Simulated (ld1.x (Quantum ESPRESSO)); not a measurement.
Pseudopotential generation for protactinium: RRKJ, PBE, scalar-relativistic.

Input for ld1.x (Quantum ESPRESSO) 7.5:

```
&input
   title='Pa', zed=91., rel=1, dft='PBE', iswitch=3,
   config='[Rn] 5f2 6d1 7s0 7p0',
   nld=4, rlderiv=3.50, eminld=-10.0, emaxld=5.0, deld=0.04
 /
 &inputp
   pseudotype=2, tm=.false., rho0=0.01, lloc=-1, rcloc=1.90,
   nlcc=.true., rcore=0.65,
   file_pseudopw='Pa.UPF', file_wfcaegen='ae.wfc', file_wfcncgen='nc.wfc', file_beta='beta', file_chi='chi'
 /
4
6S  1  0   2.00   0.00  2.55  2.55  0.0
6P  2  1   6.00   0.00  3.20  3.20  0.0
5D  3  2  10.00   0.00  1.30  1.30  0.0
5F  4  3   2.00   0.00  1.45  1.45  0.0
 &test
   configts(1)='5d10 5f2 6s2 6p6 6d1 7s0 7p0'
 /
```

Command:

```bash
ld1.x < Pa.in > Pa.out
```

Resulting log (shortened: banner, matrices, multipoles, cross overlaps and the repeated all-electron block are left out):

```
Program LD1 v.7.5
     --------------------------- All-electron run ----------------------------

     Pa
     scalar relativistic calculation

     atomic number is 91.00
     dft =PBE   lsd =0 sic =0 latt =0  beta=0.20 tr2=1.0E-14
     Exchange-correlation= PBE
                           (   1   4   3   4   0   0   0)
     mesh =1291 r(mesh) = 100.90107 a.u. xmin = -7.00 dx = 0.01250
     1 Ry =  13.60569312 eV, c = 137.03599908

     n l     nl                  e(Ry)          e(Ha)          e(eV)
     1 0     1S 1( 2.00)     -8310.3188     -4155.1594   -113067.6471
     2 0     2S 1( 2.00)     -1548.0549      -774.0274    -21062.3599
     2 1     2P 1( 6.00)     -1290.1621      -645.0811    -17553.5500
     3 0     3S 1( 2.00)      -390.0381      -195.0191     -5306.7389
     3 1     3P 1( 6.00)      -318.2835      -159.1417     -4330.4670
     4 0     4S 1( 2.00)       -99.3443       -49.6721     -1351.6475
     4 1     4P 1( 6.00)       -75.9078       -37.9539     -1032.7776
     3 2     3D 1(10.00)      -255.1989      -127.5995     -3472.1583
     5 0     5S 1( 2.00)       -22.6001       -11.3001      -307.4906
     5 1     5P 1( 6.00)       -15.4169        -7.7085      -209.7578
     4 2     4D 1(10.00)       -52.0282       -26.0141      -707.8800
     6 0     6S 1( 2.00)        -4.3023        -2.1511       -58.5355
     5 2     5D 1(10.00)        -7.7868        -3.8934      -105.9444
     4 3     4F 1(14.00)       -26.5865       -13.2933      -361.7279
     6 1     6P 1( 6.00)        -2.5869        -1.2934       -35.1961
     5 3     5F 1( 2.00)        -1.1080        -0.5540       -15.0750
     6 2     6D 1( 1.00)        -1.0289        -0.5144       -13.9985
     7 0     7S 1( 0.00)        -1.0750        -0.5375       -14.6268
     7 1     7P 1( 0.00)        -0.7343        -0.3671        -9.9905

     final scf error:  3.4E-15 reached in  29 iterations

     Etot =  -54410.479228 Ry,  -27205.239614 Ha, -740292.283058 eV

     Ekin =   63785.417805 Ry,   31892.708903 Ha,  867844.820378 eV
     Encl = -137478.527154 Ry,  -68739.263577 Ha,-1870490.651459 eV
     Eh   =   20207.376963 Ry,   10103.688481 Ha,  274935.369776 eV
     Exc  =    -924.746842 Ry,    -462.373421 Ha,  -12581.821753 eV

     normalization and overlap integrals

     s(1S/1S) =  1.000000  <r> =   0.0139  <r2> =    0.0003  r(max) =   0.0082
     s(2S/2S) =  1.000000  <r> =   0.0582  <r2> =    0.0040  r(max) =   0.0492
     s(2P/2P) =  1.000000  <r> =   0.0541  <r2> =    0.0036  r(max) =   0.0419
     s(3S/3S) =  1.000000  <r> =   0.1502  <r2> =    0.0258  r(max) =   0.1390
     s(3P/3P) =  1.000000  <r> =   0.1543  <r2> =    0.0276  r(max) =   0.1407
     s(4S/4S) =  1.000000  <r> =   0.3258  <r2> =    0.1197  r(max) =   0.3093
     s(4P/4P) =  1.000000  <r> =   0.3506  <r2> =    0.1395  r(max) =   0.3293
     s(3D/3D) =  1.000000  <r> =   0.1403  <r2> =    0.0230  r(max) =   0.1152
     s(5S/5S) =  1.000000  <r> =   0.6818  <r2> =    0.5194  r(max) =   0.6467
     s(5P/5P) =  1.000000  <r> =   0.7680  <r2> =    0.6617  r(max) =   0.7147
     s(4D/4D) =  1.000000  <r> =   0.3642  <r2> =    0.1526  r(max) =   0.3334
     s(6S/6S) =  1.000000  <r> =   1.5082  <r2> =    2.5388  r(max) =   1.3863
     s(5D/5D) =  1.000000  <r> =   0.9067  <r2> =    0.9338  r(max) =   0.8201
     s(4F/4F) =  1.000000  <r> =   0.3622  <r2> =    0.1539  r(max) =   0.2906
     s(6P/6P) =  1.000000  <r> =   1.8487  <r2> =    3.8347  r(max) =   1.6514
     s(5F/5F) =  1.000000  <r> =   1.5400  <r2> =    2.9344  r(max) =   1.1070
     s(6D/6D) =  1.000000  <r> =   2.8038  <r2> =    8.9878  r(max) =   2.3435
     s(7S/7S) =  1.000000  <r> =   3.5937  <r2> =   14.3670  r(max) =   3.2843
     s(7P/7P) =  1.000000  <r> =   4.5595  <r2> =   23.0978  r(max) =   4.1647

     ------------------------ End of All-electron run ------------------------

     --------------------- Generating NC pseudopotential ---------------------

      Generating local potential from pseudized AE potential:
      Matching radius rcloc =   1.9000

      Local pseudo, rcloc= 1.895 Estimated cut-off energy=     6.70 Ry

      Computing core charge for nlcc:

       r > 0.65 : true rho core
       r < 0.65 : rho core = a sin(br)/r    a=  59.89  b=   3.73

      Integrated core pseudo-charge :  18.13

      Wfc   6S  rcut= 2.558  Estimated cut-off energy=        8.70 Ry
      Using 4 Bessel functions for this wfc, rho(0) = 0.010
      This function has    0 nodes for 0 < r <    2.558

      Wfc   6P  rcut= 3.203  Estimated cut-off energy=       18.27 Ry
      This function has    0 nodes for 0 < r <    3.203

      Wfc   5D  rcut= 1.302  Estimated cut-off energy=      141.29 Ry
      This function has    0 nodes for 0 < r <    1.302

      Wfc   5F  rcut= 1.439  Estimated cut-off energy=      141.84 Ry
      This function has    0 nodes for 0 < r <    1.439

     ------------------- End of pseudopotential generation -------------------

     Computing logarithmic derivative in   3.51806

       Warning: n=2, l=0 expected 1 nodes, found 2
       Setting wfc to zero for this iteration
       (This warning will only be printed once per wavefunction)

     Computing logarithmic derivative in   3.51806
     Computing the partial wave expansion
     R is outside the sphere for l=    0 j= 0.00
     R is outside the sphere for l=    1 j= 0.00
     R is outside the sphere for l=    2 j= 0.00
     R is outside the sphere for l=    3 j= 0.00

     ---------------------- Testing the pseudopotential ----------------------

     Pa
     scalar relativistic calculation

     atomic number is 91.00   valence charge is 23.00
     dft =PBE   lsd =0 sic =0 latt =0  beta=0.20 tr2=1.0E-14
     mesh =1291 r(mesh) = 100.90107 xmin = -7.00 dx = 0.01250

     n l     nl             e AE (Ry)        e PS (Ry)    De AE-PS (Ry)
     3 2     5D   1(10.00)       -7.78677       -7.78677       -0.00000
     4 3     5F   1( 2.00)       -1.10799       -1.10799       -0.00000
     1 0     6S   1( 2.00)       -4.30228       -4.30228       -0.00000
     2 1     6P   1( 6.00)       -2.58686       -2.58686       -0.00000
     4 2     6D   1( 1.00)       -1.02887       -0.97427       -0.05460  !
     2 0     7S   1( 0.00)       -1.07505       -1.07505        0.00000
     3 1     7P   1( 0.00)       -0.73429       -0.76730        0.03301  !

     eps = 3.9E-15  iter = 17

     Etot =  -54410.479228 Ry,  -27205.239614 Ha, -740292.283058 eV
     Etotps =  -444.311043 Ry,    -222.155521 Ha,   -6045.159699 eV

     Ekin =     169.083050 Ry,      84.541525 Ha,    2300.492095 eV
     Encl =    -741.117244 Ry,    -370.558622 Ha,  -10083.413793 eV
     Ehrt =     295.515897 Ry,     147.757948 Ha,    4020.698607 eV
     Ecxc =     -90.161962 Ry,     -45.080981 Ha,   -1226.715984 eV
     (Ecc =     -49.569623 Ry,     -24.784811 Ha,    -674.429074 eV)
     Epseu=     -77.630784 Ry,     -38.815392 Ha,   -1056.220625 eV

     ---------------------- End of pseudopotential test ----------------------
```

Note: ghost state, extra bound levels that the all-electron valence spectrum of the same l lacks: s at -23.0 eV. A true bound ghost makes a file unfit for plane-wave use. The potential misses its own reference levels by up to 0.7 eV. ld1.x takes every shell without a wave as core, so the model core holds the 6d electrons as well and exchange and correlation see them twice. This cancels in the reference configuration, but the file is broken for other ones, and its errors say nothing about a proper core correction.

Generation and configuration tests took about 4.2 s on one core of a shared server CPU.
